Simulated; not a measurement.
`NB(N)F` + `C[S][Zn][Br]` → `CSB(N)F` + `[NH2][Zn][Br]`  (redistribution)

Gas-phase electronic energies from the program, PBE0-D4/def2-TZVP geometries. CCSD(T)/CBS is the MP2 limit (def2-TZVPP, def2-QZVPP) plus CCSD(T) − MP2 in def2-TZVPP, frozen cores. DFT in def2-TZVPP. For Br outer-core shells are correlated without core-valence functions, which leaves a few kJ/mol of doubt a bond. Scalar relativity is left out up to krypton. Each species was taken in one conformer, which may not be the lowest.

`NB(N)F`:

Z-matrix (Å, degrees):
```
N
B 1 1.409
H 1 1.003 2 121.2
H 1 1.002 2 124.3 3 -180.0
N 2 1.409 1 124.8 3 -180.0
F 2 1.350 1 117.6 3 0.0
H 5 1.002 2 124.3 1 0.0
H 5 1.003 2 121.2 1 180.0
```

`C[S][Zn][Br]`:

Cartesian coordinates in Å:
```
C 0.557 -0.929 0.558
S -0.218 0.598 1.188
Zn -0.897 1.541 -0.627
Br -1.608 2.531 -2.504
H -0.163 -1.567 0.049
H 1.398 -0.714 -0.099
H 0.930 -1.459 1.435
```

`CSB(N)F`:

```xyz
10

C    -0.502   -1.691    0.783
S     0.634   -0.293    0.960
B     0.135    0.745   -0.445
N     0.760    1.965   -0.708
F    -0.855    0.337   -1.252
H    -0.349   -2.198   -0.167
H    -0.280   -2.379    1.598
H    -1.537   -1.363    0.863
H     0.487    2.542   -1.484
H     1.506    2.336   -0.149
```

`[NH2][Zn][Br]`:

```xyz
5

N    -0.170   -0.459   -0.875
Zn   -0.043    0.262    0.787
Br   -0.034    1.052    2.873
H    -0.352    0.194   -1.626
H     0.600   -1.050   -1.159
```

| level | ΔE (eV) |
| --- | --- |
| r2SCAN-D4 | 1.01 |
| B2PLYP | 1.03 |
| PBE | 0.98 |
| r2SCAN | 1.02 |
| HF/def2-TZVPP | 1.27 |
| SCS-MP2/def2-TZVPP | 0.96 |
| CCSD(T)/def2-TZVPP | 0.97 |
| MP2/def2-QZVPP | 0.98 |

(1) What does CCSD(T)/CBS give? (Best estimate.)

Largest T1 diagnostic among the species: 0.012.

Results:

(1) Computed: +1.04 eV. The listed levels differ from it by -0.03, -0.01, -0.06, -0.02, 0.23, -0.08, -0.07, -0.06 eV.

In def2-TZVPP, CCSD(T) changes the Hartree–Fock value by −0.30 eV (the triples alone add −0.04 eV) and MP2 by −0.33 eV. From PBE to PBE0 (25 % exact exchange), in def2-TZVPP and without D4, ΔE moves by +0.08 eV.

Wall-clock times of runs on species here (5 to 10 atoms): PBE0-D4/def2-TZVPP single point (4 runs), 1.6 to 3.4 s each; r2SCAN-D4/def2-TZVPP single point (4 runs), 2.3 to 6 s each; MP2/def2-QZVPP single point (2 runs), 13 to 26 s each; PBE0-D4/def2-TZVP relaxation (4 runs), 10 to 42 s each; PBE0-D4/def2-TZVP vibrational analysis (3 runs), 55 to 88 s each; CCSD(T)/def2-TZVPP single point (2 runs), 29 s to 2.1 min each. They ran on 2 to 4 threads of Arm Neoverse V1 or Intel Xeon Platinum 8581C (where recorded). Some hosts were shared, and the program was a development build.
